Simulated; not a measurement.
`C[O][In]([CH3])[F]` + HI → `[CH3][In]([F])[I]` + CH₃OH  (ligand exchange at the In–O bond)

Computed with an electronic-structure code on PBE0-D4/def2-TZVP structures; ΔE is electronic, products minus reactants. CBS: MP2 limit from def2 TZ/QZ plus the TZ coupled-cluster correction, frozen cores. This one scheme is used for every species. Functionals use def2-TZVPP. def2 core potentials past Kr. For I, In outer-core shells are correlated without core-valence functions, which leaves a few kJ/mol of doubt a bond. Each species was taken in one conformer, which may not be the lowest.

Question: Is it downhill or uphill in electronic energy at CCSD(T)/CBS, and by how much? (Estimate.)

Answer: the program gave: Downhill: ΔE = -1.24 eV.

Question: What do these levels give: r2SCAN-D4, B97M-V, r2SCAN0-D4, ωB97X-V, PBE-QIDH, PBE, LC-ωPBE, RPA@PBE/def2-TZVPP, MP2/def2-TZVPP, SCS-MP2/def2-TZVPP, HF/CBS(def2), CCSD/CBS(def2)? (Estimate.)

Answer: the program gave: r2SCAN-D4 -1.23, B97M-V -1.16, r2SCAN0-D4 -1.34, ωB97X-V -1.21, PBE-QIDH -1.33, PBE -1.21, LC-ωPBE -1.21, RPA@PBE/def2-TZVPP -1.08, MP2/def2-TZVPP -1.25, SCS-MP2/def2-TZVPP -1.21, HF/CBS(def2) -1.44, CCSD/CBS(def2) -1.28 eV.

Largest T1 diagnostic among the species: 0.016.

From r2SCAN to r2SCAN0 (25 % exact exchange), in def2-TZVPP and without D4, ΔE moves by −0.10 eV. In def2-TZVPP, CCSD(T) changes the Hartree–Fock value by +0.28 eV (the triples alone add +0.03 eV) and MP2 changes it by +0.21 eV.

Wall times of runs on species here (2 to 11 atoms): PBE0-D4/def2-TZVPP single point (4 runs), 0.35 to 3.1 s each; r2SCAN-D4/def2-TZVPP single point (4 runs), 0.8 to 5 s each; B97M-V/def2-TZVPP single point (4 runs), 0.9 to 11 s each; CCSD(T)/def2-TZVPP single point (4 runs), 0.8 s to 5.6 min each. They ran on 2 to 4 threads of Arm Neoverse V2 (where recorded). Some hosts were shared, so the times are rough. The program was a development build.
